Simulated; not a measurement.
Cost and result for the atomization energy of `CC(C)CCSCCC(C)C` (33 atoms, 32 bonds).

Cartesian coordinates in Å:
```
C 3.582 0.550 2.706
C 2.366 1.001 1.911
C 1.579 2.059 2.669
C 1.505 -0.209 1.553
C 0.240 0.082 0.764
S 0.636 0.897 -0.803
C -1.012 1.192 -1.495
C -1.488 0.151 -2.497
C -1.694 -1.259 -1.956
C -1.976 -2.223 -3.099
C -2.808 -1.320 -0.921
H 4.162 -0.198 2.158
H 4.243 1.391 2.928
H 3.280 0.104 3.659
H 2.718 1.453 0.976
H 2.228 2.887 2.963
H 0.772 2.475 2.063
H 1.142 1.641 3.583
H 1.208 -0.716 2.480
H 2.116 -0.927 0.993
H -0.431 0.732 1.332
H -0.288 -0.853 0.567
H -1.709 1.309 -0.661
H -0.950 2.166 -1.986
H -2.433 0.505 -2.934
H -0.765 0.112 -3.318
H -0.754 -1.567 -1.482
H -1.161 -2.223 -3.827
H -2.101 -3.245 -2.734
H -2.894 -1.944 -3.625
H -2.622 -0.666 -0.067
H -2.929 -2.336 -0.535
H -3.763 -1.021 -1.366
```

Charge 0, multiplicity 1. All single points use the PBE0-D4/def2-TZVP geometry. It is one conformer, not always the lowest. Program: an electronic-structure code. All runs use 11 threads of an AMD EPYC 7R13 on a shared host and a whole NVIDIA H100 80 GB. Times are those of one run each, without the atoms' runs, and a repeat can differ threefold. Electronic energies, without spin–orbit coupling; frozen cores. CCSD(T)/CBS adds CCSD(T) − MP2 in def2-TZVPP to the MP2 limit, and its time is that of the two runs behind it. T1 = 0.009. B3LYP takes the VWN-RPA correlation (the form of Gaussian; ORCA's B3LYP/G).

CCSD(T)/CBS is a level of theory with its own doubt, some kJ/mol a heavy atom from the limit and from the frozen cores, so smaller differences don't rank the functionals.

```
                             level  functions  wall time
                PBE0-D4/def2-TZVPP        660      2.3 s
r2SCAN-D4/def2-TZVPP (with forces)        660        3 s
   PBE-D4/def2-TZVPP (with forces)        660      3.1 s
 B3LYP-D4/def2-TZVPP (with forces)        660      3.1 s
                ωB97X-V/def2-TZVPP        660      3.4 s
                 B2PLYP/def2-TZVPP        660        4 s
  ωB97M-V/def2-TZVPP (with forces)        660      4.6 s
                    MP2/def2-QZVPP       1300      7.5 s
                CCSD(T)/def2-TZVPP        660      100 s
                 CCSD(T)/CBS(def2)          –      110 s
```

What atomization energy does each give, and how far from CCSD(T)/CBS? (An estimate is asked.)

The calculation gave: 
```
                             level  atomization (kJ/mol)  difference from CCSD(T)/CBS  per bond
                PBE0-D4/def2-TZVPP               13186.6                        104.4       3.3
r2SCAN-D4/def2-TZVPP (with forces)               13112.9                         30.7       1.0
   PBE-D4/def2-TZVPP (with forces)               13318.1                        235.9       7.4
 B3LYP-D4/def2-TZVPP (with forces)               13083.2                          1.0       0.0
                ωB97X-V/def2-TZVPP               13107.1                         24.9       0.8
                 B2PLYP/def2-TZVPP               12938.7                       -143.5      -4.5
  ωB97M-V/def2-TZVPP (with forces)               13123.4                         41.2       1.3
                    MP2/def2-QZVPP               13092.9                         10.7       0.3
                CCSD(T)/def2-TZVPP               12808.5                       -273.7      -8.6
                 CCSD(T)/CBS(def2)               13082.2                          0.0       0.0
```

From PBE to PBE0 (25 % exact exchange), in def2-TZVPP and without D4, the atomization energy moves by −119.3 kJ/mol: exact exchange takes away binding that semilocal exchange gives to molecules. In def2-TZVPP, CCSD(T) changes the Hartree–Fock value by +2943.1 kJ/mol (the triples alone add +160.6 kJ/mol) and MP2 changes it by +3067.6 kJ/mol; breaking electron pairs costs correlation energy, which Hartree–Fock lacks. The D4 term adds +132.6 kJ/mol with B3LYP and +72.4 kJ/mol with PBE0; it sums over pairs of atoms, weighted by their polarisabilities, and B3LYP, whose exchange is more repulsive, gets the larger term.
